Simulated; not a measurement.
Rn XIV, 73 electrons, occupied as [Xe] 4f14 5d5.

Method: scalar-relativistic Kohn-Sham, PBEsol, spin-polarised, spherical densities, finite nucleus; open shells are filled with parallel spins first (spin-orbit coupling, left out, can overturn this in heavy ions); Fermi nuclear charge, rms radius 5.6915 fm; computed with a radial shooting solver on a logarithmic mesh with Libxc functionals.

Energy parts (hartree):
part                       energy
total                 -23489.8219
kinetic                26920.4597
electron-nucleus      -58295.5604
Hartree                 8290.3129
exchange-correlation    -405.0341

Orbitals (lengths in bohr, moments of r in powers of bohr; r(90%) holds 90 % of the orbital's charge):
[
 {"orbital": "1s up", "occ.": "1", "eigenvalue (hartree)": "-3629.286", "r(90%)": "0.0277", "<r>": "0.01505", "<1/r>": "109.2"},
 {"orbital": "1s down", "occ.": "1", "eigenvalue (hartree)": "-3629.285", "r(90%)": "0.0277", "<r>": "0.01505", "<1/r>": "109.2"},
 {"orbital": "2s up", "occ.": "1", "eigenvalue (hartree)": "-668.1380", "r(90%)": "0.0986", "<r>": "0.06327", "<1/r>": "25.70"},
 {"orbital": "2s down", "occ.": "1", "eigenvalue (hartree)": "-668.1043", "r(90%)": "0.0986", "<r>": "0.06327", "<1/r>": "25.70"},
 {"orbital": "2p up", "occ.": "3", "eigenvalue (hartree)": "-568.2216", "r(90%)": "0.0948", "<r>": "0.05800", "<1/r>": "22.18"},
 {"orbital": "2p down", "occ.": "3", "eigenvalue (hartree)": "-568.1930", "r(90%)": "0.0948", "<r>": "0.05800", "<1/r>": "22.18"},
 {"orbital": "3s up", "occ.": "1", "eigenvalue (hartree)": "-170.3573", "r(90%)": "0.240", "<r>": "0.1632", "<1/r>": "9.514"},
 {"orbital": "3s down", "occ.": "1", "eigenvalue (hartree)": "-170.3416", "r(90%)": "0.240", "<r>": "0.1632", "<1/r>": "9.514"},
 {"orbital": "3p up", "occ.": "3", "eigenvalue (hartree)": "-142.0882", "r(90%)": "0.248", "<r>": "0.1660", "<1/r>": "8.506"},
 {"orbital": "3p down", "occ.": "3", "eigenvalue (hartree)": "-142.0712", "r(90%)": "0.248", "<r>": "0.1660", "<1/r>": "8.506"},
 {"orbital": "3d up", "occ.": "5", "eigenvalue (hartree)": "-114.9415", "r(90%)": "0.233", "<r>": "0.1505", "<1/r>": "7.951"},
 {"orbital": "3d down", "occ.": "5", "eigenvalue (hartree)": "-114.9155", "r(90%)": "0.233", "<r>": "0.1505", "<1/r>": "7.951"},
 {"orbital": "4s up", "occ.": "1", "eigenvalue (hartree)": "-47.07654", "r(90%)": "0.510", "<r>": "0.3564", "<1/r>": "4.128"},
 {"orbital": "4s down", "occ.": "1", "eigenvalue (hartree)": "-47.04424", "r(90%)": "0.510", "<r>": "0.3564", "<1/r>": "4.127"},
 {"orbital": "4p up", "occ.": "3", "eigenvalue (hartree)": "-37.80110", "r(90%)": "0.551", "<r>": "0.3812", "<1/r>": "3.686"},
 {"orbital": "4p down", "occ.": "3", "eigenvalue (hartree)": "-37.76987", "r(90%)": "0.551", "<r>": "0.3811", "<1/r>": "3.685"},
 {"orbital": "4d up", "occ.": "5", "eigenvalue (hartree)": "-27.59807", "r(90%)": "0.590", "<r>": "0.3977", "<1/r>": "3.326"},
 {"orbital": "4d down", "occ.": "5", "eigenvalue (hartree)": "-27.56113", "r(90%)": "0.589", "<r>": "0.3974", "<1/r>": "3.328"},
 {"orbital": "4f up", "occ.": "7", "eigenvalue (hartree)": "-16.47213", "r(90%)": "0.633", "<r>": "0.4040", "<1/r>": "2.967"},
 {"orbital": "4f down", "occ.": "7", "eigenvalue (hartree)": "-16.42891", "r(90%)": "0.630", "<r>": "0.4029", "<1/r>": "2.972"},
 {"orbital": "5s up", "occ.": "1", "eigenvalue (hartree)": "-15.63020", "r(90%)": "1.06", "<r>": "0.7514", "<1/r>": "1.837"},
 {"orbital": "5s down", "occ.": "1", "eigenvalue (hartree)": "-15.44810", "r(90%)": "1.05", "<r>": "0.7479", "<1/r>": "1.849"},
 {"orbital": "5p up", "occ.": "3", "eigenvalue (hartree)": "-12.78511", "r(90%)": "1.18", "<r>": "0.8331", "<1/r>": "1.617"},
 {"orbital": "5p down", "occ.": "3", "eigenvalue (hartree)": "-12.57450", "r(90%)": "1.18", "<r>": "0.8302", "<1/r>": "1.627"},
 {"orbital": "5d up", "occ.": "5", "eigenvalue (hartree)": "-9.49828", "r(90%)": "1.37", "<r>": "0.9550", "<1/r>": "1.376"},
 {"orbital": "5d down", "occ.": "0", "eigenvalue (hartree)": "-9.27217", "r(90%)": "1.37", "<r>": "0.9552", "<1/r>": "1.379"}
]

The highest occupied level is 5d up at -258.46 eV. The electron density at the nucleus is 4.088e+06 e/bohr^3 (large components only).

Run time: the run behind this took 0.24 s on one thread (processor not recorded).
